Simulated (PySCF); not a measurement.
Isomers of C7H8O2Si.

All values: PBE0/pcSseg-1 (PySCF) at GFN2-xTB geometries, gas phase, one conformer each.

Question: Rank by dipole moment, lowest first.
A. `[CH3:1][C@@H:2]1[SiH2:3][C:4](=[O:5])[C@H:6]1[C:7]#[C:8][CH:9]=[O:10]` with C1–C2–Si3–C4 -127°, C2–Si3–C4–O5 -169°, Si3–C4–C6–C7 -132°, C1–C2–C6–C4 134°
B. `[CH2:1]=[C:2]=[C:3]([C:4]#[C:5][CH3:6])[C:7](=[O:8])[SiH2:9][OH:10]` with C2–C3–C7–O8 -4°, C3–C7–Si9–O10 -179°, C7–Si9–O10–H -1°
C. `[CH2:1]=[CH:2][C:3](=[O:4])[C:5]1=[CH:6][C:7](=[O:8])[SiH2:9][CH2:10]1` with C1–C2–C3–O4 -6°, C2–C3–C5–C6 -39°
D. `[CH2:1]=[C:2]=[C:3]([C:4]#[C:5][SiH2:6][CH3:7])[C:8](=[O:9])[OH:10]` with C2–C3–C8–O9 1°, C3–C8–O10–H 180°
E. `[O:1]=[C:2]1[CH:3]=[CH:4][CH:5]=[C:6]([CH2:7][SiH3:8])[C:9]1=[O:10]` with C5–C6–C7–Si8 -101°
F. `[CH2:1]=[CH:2][CH2:3][C:4]1=[CH:5][C:6](=[O:7])[SiH2:8][C:9]1=[O:10]` with C1–C2–C3–C4 122°, C2–C3–C4–C5 -27°, C4–C5–C6–O7 -168°, C5–C6–Si8–C9 -14°, C6–Si8–C9–O10 -163°, C3–C4–C9–Si8 168°

Answer: D (0.93 D), F (1.81 D), C (2.28 D), B (3.52 D), A (4.55 D), E (5.07 D).

Question: Rank by the highest IAO charge on any atom, highest value first.
A. `[CH2:1]=[C:2]=[C:3]([C:4]#[C:5][SiH2:6][CH3:7])[C:8](=[O:9])[OH:10]` with C2–C3–C8–O9 1°, C3–C8–O10–H 180°
B. `[CH2:1]=[C:2]([CH:3]=[O:4])[SiH2:5][c:6]1[cH:7][cH:8][cH:9][o:10]1` with C1–C2–C3–O4 180°, C1–C2–Si5–C6 0°, C2–Si5–C6–C7 126°
C. `[CH2:1]=[CH:2][C:3](=[O:4])[C:5]1=[CH:6][C:7](=[O:8])[SiH2:9][CH2:10]1` with C1–C2–C3–O4 -6°, C2–C3–C5–C6 -39°
D. `[O:1]=[CH:2][c:3]1[cH:4][cH:5][cH:6][cH:7][c:8]1[O:9][SiH3:10]` with O1–C2–C3–C4 0°, C7–C8–O9–Si10 0°
E. `[O:1]=[C:2]1[CH:3]=[CH:4][CH:5]=[C:6]([CH2:7][SiH3:8])[C:9]1=[O:10]` with C5–C6–C7–Si8 -101°
F. `[CH2:1]=[C:2]=[C:3]([C:4]#[C:5][CH3:6])[C:7](=[O:8])[SiH2:9][OH:10]` with C2–C3–C7–O8 -4°, C3–C7–Si9–O10 -179°, C7–Si9–O10–H -1°

Answer: F (+0.968 e), D (+0.865 e), A (+0.794 e), B (+0.761 e), C (+0.686 e), E (+0.618 e).

Question: Rank by HOMO energy, lowest first.
A. `[CH2:1]=[c:2]1[o:3][c:4](=[CH2:5])[c:6]([CH:7]=[O:8])[c:9]1[SiH3:10]` with C4–C6–C7–O8 180°
B. `[O:1]=[C:2]1[CH:3]=[CH:4][CH:5]=[C:6]([CH2:7][SiH3:8])[C:9]1=[O:10]` with C5–C6–C7–Si8 -101°
C. `[CH2:1]=[C:2]=[C:3]([C:4]#[C:5][CH3:6])[C:7](=[O:8])[SiH2:9][OH:10]` with C2–C3–C7–O8 -4°, C3–C7–Si9–O10 -179°, C7–Si9–O10–H -1°
D. `[CH2:1]=[C:2]([CH:3]=[O:4])[SiH2:5][c:6]1[cH:7][cH:8][cH:9][o:10]1` with C1–C2–C3–O4 180°, C1–C2–Si5–C6 0°, C2–Si5–C6–C7 126°
E. `[CH2:1]=[C:2]=[C:3]([SiH2:4][C:5]#[C:6][CH3:7])[C:8](=[O:9])[OH:10]` with C2–C3–Si4–C5 117°, C2–C3–C8–O9 -5°, C3–C8–O10–H 179°

Answer: E (-7.48 eV), B (-7.22 eV), C (-7.07 eV), D (-6.81 eV), A (-6.43 eV).

All values together:

| SMILES | μ (D) | HOMO (eV) | LUMO (eV) | lowest IAO charge (e) | highest IAO charge (e) | lowest Hirshfeld charge (e) | highest Hirshfeld charge (e) |
| --- | --- | --- | --- | --- | --- | --- | --- |
| C=C=C(C#CC)C(=O)[SiH2]O | 3.52 | -7.07 | -2.13 | -0.799 (O) | +0.968 (Si) | -0.313 (O) | +0.378 (Si) |
| C=C=C(C#CC)[SiH2]C(=O)O | 1.93 | -6.84 | -0.81 | -0.476 (O) | +0.759 (Si) | -0.269 (O) | +0.351 (Si) |
| C[C@@H]1[SiH2]C(=O)[C@H]1C#CC=O | 4.55 | -7.09 | -2.02 | -0.412 (C) | +0.650 (Si) | -0.222 (O) | +0.352 (Si) |
| C=C=C([SiH2]C#CC)C(=O)O | 1.90 | -7.48 | -1.34 | -0.480 (O) | +0.803 (Si) | -0.281 (O) | +0.336 (Si) |
| C=c1oc(=C)c(C=O)c1[SiH3] | 1.17 | -6.43 | -2.92 | -0.386 (O) | +0.625 (Si) | -0.175 (O) | +0.297 (Si) |
| C=CC(=O)C1=CC(=O)[SiH2]C1 | 2.28 | -6.84 | -2.85 | -0.555 (C) | +0.686 (Si) | -0.235 (O) | +0.345 (Si) |
| O=C1C=CC=C(C[SiH3])C1=O | 5.07 | -7.22 | -3.75 | -0.530 (C) | +0.618 (Si) | -0.203 (O) | +0.319 (Si) |
| O=Cc1ccccc1O[SiH3] | 4.44 | -7.17 | -1.80 | -0.578 (O) | +0.865 (Si) | -0.232 (O) | +0.401 (Si) |
| C=C(C=O)[SiH2]c1ccco1 | 3.52 | -6.81 | -1.96 | -0.393 (O) | +0.761 (Si) | -0.212 (O) | +0.321 (Si) |
| C=C=C(C#C[SiH2]C)C(=O)O | 0.93 | -7.22 | -1.74 | -0.715 (C) | +0.794 (Si) | -0.278 (O) | +0.366 (Si) |
| C=CCC1=CC(=O)[SiH2]C1=O | 1.81 | -6.73 | -2.76 | -0.381 (O) | +0.624 (Si) | -0.230 (O) | +0.329 (Si) |

Conformers: `[CH2:1]=[C:2]=[C:3]([C:4]#[C:5][CH3:6])[C:7](=[O:8])[SiH2:9][OH:10]` with C2–C3–C7–O8 -4°, C3–C7–Si9–O10 -179°, C7–Si9–O10–H -1°; `[CH2:1]=[C:2]=[C:3]([C:4]#[C:5][CH3:6])[SiH2:7][C:8](=[O:9])[OH:10]` with C2–C3–Si7–C8 -9°, C3–Si7–C8–O9 -96°, Si7–C8–O10–H -178°; `[CH3:1][C@@H:2]1[SiH2:3][C:4](=[O:5])[C@H:6]1[C:7]#[C:8][CH:9]=[O:10]` with C1–C2–Si3–C4 -127°, C2–Si3–C4–O5 -169°, Si3–C4–C6–C7 -132°, C1–C2–C6–C4 134°; `[CH2:1]=[C:2]=[C:3]([SiH2:4][C:5]#[C:6][CH3:7])[C:8](=[O:9])[OH:10]` with C2–C3–Si4–C5 117°, C2–C3–C8–O9 -5°, C3–C8–O10–H 179°; `[CH2:1]=[c:2]1[o:3][c:4](=[CH2:5])[c:6]([CH:7]=[O:8])[c:9]1[SiH3:10]` with C4–C6–C7–O8 180°; `[CH2:1]=[CH:2][C:3](=[O:4])[C:5]1=[CH:6][C:7](=[O:8])[SiH2:9][CH2:10]1` with C1–C2–C3–O4 -6°, C2–C3–C5–C6 -39°; `[O:1]=[C:2]1[CH:3]=[CH:4][CH:5]=[C:6]([CH2:7][SiH3:8])[C:9]1=[O:10]` with C5–C6–C7–Si8 -101°; `[O:1]=[CH:2][c:3]1[cH:4][cH:5][cH:6][cH:7][c:8]1[O:9][SiH3:10]` with O1–C2–C3–C4 0°, C7–C8–O9–Si10 0°; `[CH2:1]=[C:2]([CH:3]=[O:4])[SiH2:5][c:6]1[cH:7][cH:8][cH:9][o:10]1` with C1–C2–C3–O4 180°, C1–C2–Si5–C6 0°, C2–Si5–C6–C7 126°; `[CH2:1]=[C:2]=[C:3]([C:4]#[C:5][SiH2:6][CH3:7])[C:8](=[O:9])[OH:10]` with C2–C3–C8–O9 1°, C3–C8–O10–H 180°; `[CH2:1]=[CH:2][CH2:3][C:4]1=[CH:5][C:6](=[O:7])[SiH2:8][C:9]1=[O:10]` with C1–C2–C3–C4 122°, C2–C3–C4–C5 -27°, C4–C5–C6–O7 -168°, C5–C6–Si8–C9 -14°, C6–Si8–C9–O10 -163°, C3–C4–C9–Si8 168°.

Time and hardware: 11 timed runs behind this (PBE0/pcSseg-1 NMR shielding; inputs of 18 atoms) needed 38 s to 3.3 min of wall time each (median 54 s), on one thread of various Arm Neoverse and Intel Xeon processors (where recorded). Some hosts were shared with other jobs, which can slow a run.
